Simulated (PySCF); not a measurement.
## ¹⁹F chemical shifts

How the numbers were obtained: coordinates at the GFN2-xTB level, NMR shieldings at PBE0/pcSseg-1/GIAO, in PySCF 2.14 (non-relativistic, a single conformation, averaged over atoms made equivalent by symmetry, fast rotation or ring inversion, in vacuum).

Shieldings were converted by a linear fit to measured shifts: ¹⁹F: δ = 146.13 − 0.903σ +14.6 on sp3 carbon (rms 6.0 ppm, 223 shifts, 7.0 ppm with the 5 outliers that the fit left out vs CFCl3, solution or neat liquid). Occasional misses reach two or three times the rms, and more in compound classes unlike the fitted ones.

Question: Give the ¹⁹F shifts of `CC[Si@@H]1C[C@H](C#N)[C@@H]1F`.

Answer: 
```json
{"compound": "CC[Si@@H]1C[C@H](C#N)[C@@H]1F", "environment": "fluorine on an sp3 carbon", "δ (ppm)": "-223.8"}
```

Question: Order these by ¹⁹F shift, lowest first.
A. C[C@H]([SiH3])/C(C#N)=C/CF
B. C=CC1(C=C)C[C@H]1C(=O)F
C. N#Cc1nnc(F)o1
D. O=[P@@H]1C[C@H]1C(F)(F)F
E. CC#C[C@@H]1C[Si@H](CF)N1
F. C[C@H](CCF)C1C[SiH2]C1

Answer: E (-271.7 ppm, fluorine on an sp3 carbon), A (-223.2 ppm, fluorine on an sp3 carbon), F (-212.9 ppm, fluorine on an sp3 carbon), C (-109.0 ppm, aryl fluorine), D (-65.9 ppm, fluorine of a CF3 group), B (55.9 ppm, fluorine bonded to C).

Run times: 7 timed runs behind this (PBE0/pcSseg-1 NMR shielding; inputs of 8 to 24 atoms) took 19 s to 3.7 min of wall time each (median 32 s), on one thread of various AMD EPYC, Arm Neoverse and Intel Xeon processors (where recorded). Some hosts were shared, so the times are rough.
